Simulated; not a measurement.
Ta2+, configuration [Xe] 4f14 5d3.

Calculated with a radial shooting solver on a logarithmic mesh with Libxc functionals: scalar-relativistic Kohn-Sham, r2SCAN, spin-unpolarised, spherical densities, finite nucleus; meta-GGA in the generalised Kohn-Sham scheme; Fermi nuclear charge, rms radius 5.3507 fm.

Energy parts (eV):
total: -424581.71
kinetic: 466373.23
electron-nucleus: -1047405.86
Hartree: 165028.99
exchange-correlation: -8578.07

Orbitals (lengths in bohr, moments of r in powers of bohr; <r^-3> diverges for s and p1/2; r(max) is where P^2 peaks):
| orbital | occ. | eigenvalue (eV) | <r^-3> | r(max) |
|---|---|---|---|---|
| 1s | 2 | -67453.16 | - | 0.01168 |
| 2s | 2 | -11627.61 | - | 0.06683 |
| 2p | 6 | -10189.60 | 18750 | 0.05477 |
| 3s | 2 | -2685.380 | - | 0.1885 |
| 3p | 6 | -2255.600 | 4171 | 0.1864 |
| 3d | 10 | -1753.146 | 537.1 | 0.1521 |
| 4s | 2 | -565.3900 | - | 0.4290 |
| 4p | 6 | -423.7867 | 956.6 | 0.4495 |
| 4d | 10 | -241.5549 | 105.3 | 0.4616 |
| 4f | 14 | -40.5221 | 17.26 | 0.4425 |
| 5s | 2 | -90.2775 | - | 0.9901 |
| 5p | 6 | -56.0956 | 131.4 | 1.124 |
| 5d | 3 | -18.0934 | 6.695 | 1.531 |
| 6s | 0 | -17.8252 | - | 2.598 |
| 6p | 0 | -11.9447 | 14.05 | 3.262 |

The highest occupied level is 5d at -18.093 eV. Summed over all electrons, <r^2> = 41.16 bohr^2, which gives a Langevin (diamagnetic) susceptibility term of -32.6 x 10^-6 cm^3/mol. The electron density at the nucleus is 1.394e+06 e/bohr^3 (large components only). The density falls to 0.001 e/bohr^3 at r = 3.74 bohr.

Run time: the calculation behind this took 0.15 s (wall time) on one thread (processor not recorded).
